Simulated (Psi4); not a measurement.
Br4Ta, quartet, at a GFN2-xTB geometry of the parent state (such geometries of metal compounds can be far from the true shape) (an excited spin state: Ta(IV) is d1, so the ground state is a doublet) (core potentials on Ta).

Psi4 was given this input:
```
memory 2 GB

molecule {
0 4
  Ta    0.00000000   -0.00000000   -0.00000000
  Br    1.62221601   -0.61570459   -1.73030567
  Br    0.20685615    0.40189462    2.40838657
  Br   -0.51326511    2.28018659   -0.73616754
  Br   -1.31580705   -2.06637663    0.05808664
}

set basis def2-svp
set reference uhf

energy('scf')
print_variables()
```

Task: What dipole moment does Psi4 with HF/def2-SVP give?

Result: 0.01 D

Task: What is the computed number of basis functions (HF/def2-SVP)?

Result: 160

Task: What <S^2> does HF/def2-SVP give?

Result: 3.790

Task: Estimate the nuclear repulsion energy that HF/def2-SVP returns for this input.

Result: 1376.3492 Eh

Task: What is the computed total energy (HF/def2-SVP)?

Result: -10344.8880 Eh

These values belong to the state on which the SCF converged, which isn't shown to be the lowest.
